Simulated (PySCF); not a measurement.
B(F)(Me)(SiH3) (CH6BFSi), SMILES CB(F)[SiH3].

The structure is a stationary point at r2SCAN-D4/def2-SVP. The geometry has at least one imaginary mode, so it is a saddle point at that level.

Method: TDA-M06-2X/def2-SVPD (PySCF 2.14.0).

Vertical excitations. Gas-phase values at a fixed geometry.

```json
[
 {"state": "S1", "energy (eV)": "5.04", "λ (nm)": "246", "f": "0.013", "main pairs": "HOMO→LUMO 95 %"},
 {"state": "S2", "energy (eV)": "7.27", "λ (nm)": "171", "f": "0.031", "main pairs": "HOMO→LUMO+1 96 %"},
 {"state": "S3", "energy (eV)": "7.61", "λ (nm)": "163", "f": "0.006", "main pairs": "HOMO−1→LUMO 96 %"},
 {"state": "S4", "energy (eV)": "7.73", "λ (nm)": "160", "f": "0.012", "main pairs": "HOMO→LUMO+3 42 %, HOMO→LUMO+2 23 %, HOMO−2→LUMO 20 %, HOMO→LUMO+6 8 %"},
 {"state": "S5", "energy (eV)": "7.98", "λ (nm)": "155", "f": "0.068", "main pairs": "HOMO−2→LUMO 67 %, HOMO→LUMO+3 19 %"},
 {"state": "S6", "energy (eV)": "8.20", "λ (nm)": "151", "f": "0.004", "main pairs": "HOMO→LUMO+5 81 %"},
 {"state": "S7", "energy (eV)": "8.41", "λ (nm)": "147", "f": "0.012", "main pairs": "HOMO−3→LUMO 82 %"},
 {"state": "S8", "energy (eV)": "8.58", "λ (nm)": "144", "f": "0.089", "main pairs": "HOMO→LUMO+2 63 %, HOMO→LUMO+3 17 %"},
 {"state": "S9", "energy (eV)": "8.82", "λ (nm)": "141", "f": "0.417", "main pairs": "HOMO→LUMO+4 60 %, HOMO→LUMO+6 12 %"},
 {"state": "S10", "energy (eV)": "8.89", "λ (nm)": "139", "f": "0.018", "main pairs": "HOMO→LUMO+6 61 %, HOMO→LUMO+4 16 %, HOMO→LUMO+3 11 %"},
 {"state": "T1", "energy (eV)": "4.37", "λ (nm)": "284", "f": "0", "main pairs": "HOMO→LUMO 97 %"},
 {"state": "T2", "energy (eV)": "7.09", "λ (nm)": "175", "f": "0", "main pairs": "HOMO→LUMO+1 63 %, HOMO−2→LUMO 26 %"},
 {"state": "T3", "energy (eV)": "7.10", "λ (nm)": "175", "f": "0", "main pairs": "HOMO−2→LUMO 55 %, HOMO→LUMO+1 24 %"},
 {"state": "T4", "energy (eV)": "7.30", "λ (nm)": "170", "f": "0", "main pairs": "HOMO→LUMO+3 50 %, HOMO→LUMO+2 12 %, HOMO−2→LUMO 11 %"}
]
```
Triplets are in the Tamm–Dancoff approximation.
